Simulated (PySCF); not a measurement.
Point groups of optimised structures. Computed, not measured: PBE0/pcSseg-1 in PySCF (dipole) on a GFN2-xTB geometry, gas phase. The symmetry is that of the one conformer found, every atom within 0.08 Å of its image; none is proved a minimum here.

(1) What symmetry has `c12cccc-1cc(ccc2)C#C`?

(2) Point group, rotor type and polarity of `[CH3:1][CH2:2][CH2:3][CH2:4]/[P:5]=[CH:6]/[O:7][CH3:8]` with C1–C2–C3–C4 179°, C2–C3–C4–P5 179°, C3–C4–P5–C6 80°, P5–C6–O7–C8 180°?

(3) `[CH:1]#[C:2][c:3]1[cH:4][cH:5][c:6]2[cH:7][cH:8][cH:9][c:10]-2[cH:11][cH:12]1`: symmetry, top, dipole?

(4) What symmetry has `[CH3:1][CH:2]([CH3:3])/[C:4]([Cl:5])=[CH:6]/[C:7](=[O:8])[Cl:9]` with C1–C2–C4–Cl5 61°, C4–C6–C7–O8 0°?

Answers

(1) Cs; asymmetric top; symmetry number 1; 2 operations, which sort the 20 atoms into 20 sets; dipole 0.70 D, in the ab plane, which is the mirror; A, B, C = 2044, 699.2, 521.0 MHz.

(2) C1; near-prolate asymmetric top; symmetry number 1; this conformer is chiral (no improper operation); dipole 3.07 D; A, B, C = 3135, 621.6, 545.9 MHz.

(3) C2v; near-prolate asymmetric top; symmetry number 2; 4 operations, which sort the 20 atoms into 13 sets; dipole 0.60 D, along a, the twofold axis; A, B, C = 2879, 600.9, 497.1 MHz; heavy atoms equivalent by symmetry: C4/C12, C5/C11, C6/C10, C7/C9.

(4) Cs; near-prolate asymmetric top; symmetry number 1; 2 operations, which sort the 17 atoms into 13 sets; dipole 4.81 D, in the ab plane, which is the mirror; A, B, C = 2144, 606.2, 525.6 MHz; heavy atoms equivalent by symmetry: C1/C3.

Time and hardware: 4 timed runs behind this (PBE0/pcSseg-1 NMR shielding; inputs of 17 to 21 atoms) needed 41 s to 2.2 min of wall time each, on one thread of Arm Neoverse V1 (where recorded). Some hosts were shared, so the times are rough.
